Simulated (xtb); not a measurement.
Input for xtb:
```
$ xtb mol.xyz --gfn 2 --opt vtight --json

# file mol.xyz
3

C      0.00609003     0.05149158    -0.04929209
N     -0.02181515    -0.00176717     1.18189583
H      0.03969504    -0.02579259    -1.14478554
```

### Question
What does this run give for the dipole moment, HOMO-LUMO gap, total energy at the end of the optimisation?

### Answer

```
Property                                          Value
-------------------------------------------  ----------
dipole moment                                    2.62 D
HOMO-LUMO gap                                   5.95 eV
total energy at the end of the optimisation  -5.5041 Eh
```
